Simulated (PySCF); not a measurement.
## Highest orbital energy against ionisation energy along the 6p block

Calculated with PySCF 2.14, no spin-orbit coupling. Each cell gives −ε(HOMO) / ΔSCF in eV; NIST values include spin-orbit coupling, (s) semi-empirical, (t) theoretical.

```
                          species              UHF              LDA              PBE             PBE0           r2SCAN  NIST (lowest levels)
Tl⁺ (ANO-RCC-VTZP, spin-free X2C)  18.719 / 18.365  16.659 / 20.960  16.274 / 20.516  17.122 / 20.185  16.506 / 20.359                20.428
Pb⁺ (ANO-RCC-VTZP, spin-free X2C)  13.504 / 13.230  10.361 / 13.947  10.251 / 13.728  11.215 / 13.756  10.552 / 13.824                15.032
Bi⁺ (ANO-RCC-VTZP, spin-free X2C)  15.704 / 15.355  12.162 / 16.044  12.049 / 15.813  13.132 / 15.876  12.409 / 15.958                16.703
Po⁺ (ANO-RCC-VTZP, spin-free X2C)  17.935 / 17.506  13.934 / 18.084  13.833 / 17.867  15.042 / 17.975  14.273 / 18.093        19.3 ± 1.7 (s)
At⁺ (ANO-RCC-VTZP, spin-free X2C)  17.333 / 16.690  13.990 / 18.112  13.781 / 17.768  14.916 / 17.773  14.027 / 17.708      17.88 ± 0.02 (s)
Rn⁺ (ANO-RCC-VTZP, spin-free X2C)  19.611 / 18.857  15.865 / 20.198  15.649 / 19.843  16.896 / 19.880  15.961 / 19.826      18.99 ± 0.06 (t)
```

**Question.** How far is −ε(HOMO) from ΔSCF on average for each method, and why?

**Answer.** UHF 0.47 eV; LDA -4.06 eV; PBE -3.95 eV; PBE0 -2.85 eV; r2SCAN -3.67 eV. Hartree-Fock orbital energies lack relaxation and so exceed the ΔSCF value; semilocal functionals have convex E(N) from self-interaction, so their HOMO lies far too high; exact exchange moves hybrids part of the way back.
